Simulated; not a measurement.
`[NH2][Mg][O][SiH3]` + `C[O][Zn][O]C` → `C[O][Zn][O][SiH3]` + `C[O][Mg][NH2]`  (redistribution)

Program: an electronic-structure code. Geometries: PBE0-D4/def2-TZVP. ΔE: electronic, gas phase. CCSD(T)/CBS adds triple-zeta CCSD(T) − MP2 to the extrapolated MP2 energy (def2 sets, frozen cores). DFT in def2-TZVPP. B3LYP here is the variant with VWN-RPA as its local correlation; programs differ in this. HSE06 is defined as in plane-wave codes. For Mg outer-core shells are correlated without core-valence functions, which leaves a few kJ/mol of doubt a bond. Scalar relativity is left out up to krypton. Each species was taken in one conformer, which may not be the lowest.

```tsv
level	ΔE (eV)
revPBE-D4	0.13
B3LYP-D4	0.09
BHLYP-D4	0.05
ωB97X-V	0.07
HSE06	0.09
HF/def2-SVP	-0.04
CCSD(T)/def2-SVP	-0.01
SCS-MP2/def2-QZVPP	0.07
```

Q: What does CCSD(T)/CBS give? (Estimate.)

A: The calculation gave: +0.09 eV. The listed levels differ from it by 0.04, 0.00, -0.04, -0.02, 0.00, -0.13, -0.10, -0.02 eV.

Largest T1 diagnostic among the species: 0.017.

In def2-TZVPP, CCSD(T) changes the Hartree–Fock value by +0.06 eV (the triples alone add +0.01 eV) and MP2 by +0.05 eV. From r2SCAN to r2SCAN0 (25 % exact exchange), in def2-TZVPP and without D4, ΔE moves by −0.03 eV.

Wall-clock times of runs on species here: CCSD(T)/def2-TZVPP single point (2 runs), 92 s to 2.5 min each. They ran on 2 to 4 threads of Arm Neoverse N1 (where recorded). Some shared hosts; development build.
